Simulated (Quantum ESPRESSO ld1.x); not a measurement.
Results of a calculation; reference values are marked as such.
Np75+, 18 electrons, occupied as [Ar].

Level of theory: Dirac Kohn-Sham, LDA (Slater exchange, Perdew-Zunger correlation), spin-unpolarised, spherical densities, point nucleus (ld1.x of Quantum ESPRESSO 7.5).

Energy parts (Ry):
total: -43872.45
kinetic: 56867.48
electron-nucleus: -104331.19
Hartree: 4054.68
exchange-correlation: -463.41

Orbitals (lengths in bohr, moments of r in powers of bohr):
\begin{tabular}{lrrrr}
orbital & occ. & eigenvalue (Ry) & <r^4> & <r> \\ \hline
1s1/2 & 2 & -9219.63 & 1.845e-07 & 0.01342 \\
2s1/2 & 2 & -2109.09 & 0.00002397 & 0.05516 \\
2p1/2 & 2 & -2055.68 & 0.00001363 & 0.04460 \\
2p3/2 & 4 & -1754.39 & 0.00002575 & 0.05471 \\
3s1/2 & 2 & -828.243 & 0.0006891 & 0.1367 \\
3p1/2 & 2 & -808.191 & 0.0005643 & 0.1274 \\
3p3/2 & 4 & -727.915 & 0.0008571 & 0.1430 \\
\end{tabular}

The highest occupied level is 3p3/2 at -9903.8 eV. The density falls to 0.001 e/bohr^3 at r = 0.46 bohr. Summed over all electrons, <r^2> = 0.2034 bohr^2, which gives a Langevin (diamagnetic) susceptibility term of -0.161 x 10^-6 cm^3/mol. For comparison, the ionisation energy in NIST's Atomic Spectra Database is 9970 eV (theoretical). In exact Kohn-Sham theory the highest level is minus the ionisation energy; the functional's error, spin-orbit coupling or QED terms that a run lacks, the filling of open shells and the uncertainty of a tabulated value can all part the two.

Time and hardware: the calculation behind this needed 0.78 s of wall time on one thread (processor not recorded).
